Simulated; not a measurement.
Ideal-gas functions of AlH4NOSn, SMILES `[OH][SnH]1[NH][AlH]1` at 400 K and 1 bar, from a frequency run at PBE0-D4/def2-TZVP.

Molar mass 179.73 g/mol, point group C1 (symmetry number 1), electronic degeneracy 1, moments of inertia 67.351, 255.014, 267.13 u Å². Harmonic wavenumbers (cm⁻¹, unscaled): 119, 152, 245, 309, 377, 398, 503, 544, 578, 596, 616, 822, 851, 889, 1902, 1936, 3618, 3893.

Use S(trans) = R[1.5 ln M + 2.5 ln T − 1.1517]; rotational temperatures θ = 24.2544 K / I; S(rot) = R[ln(√π/σ · √(T³/θAθBθC)) + 1.5]; for each mode x = 1.438777 ν̃/T, S = R[x/(eˣ − 1) − ln(1 − e⁻ˣ)] and H = RT x/(eˣ − 1); 1 cm⁻¹ = 0.0119627 kJ/mol; R = 8.31446 J/(mol·K).

Task: By hand: the entropy, in J/(mol·K).

Result: Translation 179.7. Rotation: θ = 0.3601, 0.0951, 0.0908 K, giving 116.0. Vibration, mode by mode: 15.43, 13.44, 9.63, 7.85, 6.39, 6.01, 4.43, 3.94, 3.58, 3.40, 3.22, 1.79, 1.65, 1.48, 0.07, 0.06, 0.00, 0.00, in all 82.4. Electronic 0.0. Sum 378.1 J/(mol·K).

Task: By hand: H − E and G − E in kJ/mol, counted from the electronic energy.

Result: Zero-point energy ½ × 18348 × 0.0119627 = 109.7; thermal vibration 18.7; translation, rotation and pV give 4 RT = 13.3. H − E = 141.7 kJ/mol, and G − E = 141.7 − 400 × 378.1/1000 = -9.5 kJ/mol.

Vibration gives 22 % of the entropy, 15.4 J/(mol·K) of it from the mode under 150 cm⁻¹: soft modes count most, and the harmonic formula is weakest for them. The sum counts one conformer and one mirror image; others add a mixing term.

Wall-clock times of runs on this molecule (8 atoms): PBE0-D4/def2-TZVP relaxation, 39 s; PBE0-D4/def2-TZVP vibrational analysis, 3 min. They ran on 2 threads of Arm Neoverse V1. The hosts were shared with other jobs. The program was a development build.
